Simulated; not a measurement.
An input meant for cis-Ti(H2O)2F4 (TiO2F4H4) (charge 0, singlet; atoms displaced at random, 0.03 Å in each coordinate).

```yaml
crystal:
  periodic: [true, true, true]
  atoms:
    - {symbol: F, position_ang: [-0.339894, 0.029568, -2.301046]}
    - {symbol: F, position_ang: [-2.298857, -0.009462, -0.342049]}
    - {symbol: F, position_ang: [-0.178243, 1.677456, -0.150416]}
    - {symbol: F, position_ang: [-0.118173, -1.746941, -0.173028]}
    - {symbol: O, position_ang: [-0.449877, -0.000377, 1.697838]}
    - {symbol: O, position_ang: [1.723176, 0.040467, -0.431024]}
    - {symbol: Ti, position_ang: [-0.511218, -0.015348, -0.500222]}
    - {symbol: H, position_ang: [-0.838019, -0.797966, 2.074169]}
    - {symbol: H, position_ang: [-0.990899, 0.740452, 2.085255]}
    - {symbol: H, position_ang: [2.051573, 0.840418, -0.885763]}
    - {symbol: H, position_ang: [2.050371, -0.765023, -0.937423]}
basis:
  gaussian: {orbitals: "6-31G*"}
hamiltonian: {xc: {name: wB97X-V}}
scf: {lower_state_search: light}
output: {forces: true}
```

```sh
$ dft run in.yaml --threads 4 --pin off --events-out ev --progress --plain --max-ram 4787MiB
```

Output, abridged:

```
Error: YAML parse error: error: line 2 column 3: crystal: missing field `lattice` (a structure is typed as `lattice` and `atoms`, a molecule's as `atoms` in Å alone, or read from a run's directory, `checkpoint`)
 --> <input>:2:3
1 | crystal:
2 |   periodic: [true, true, true]
3 |   atoms:
4 |     - {symbol: F, position_ang: [-0.339894, 0.029568, -2.301046]}
```

**Question.** What is wrong with this run?

**Answer.** The species is marked periodic without a cell. The input was rejected before any iteration.

The run behind this (11 atoms in its input) lasted 0.05 s of wall time on 4 threads of Arm Neoverse V1. The host was shared, so the time is rough. The program was a development build.
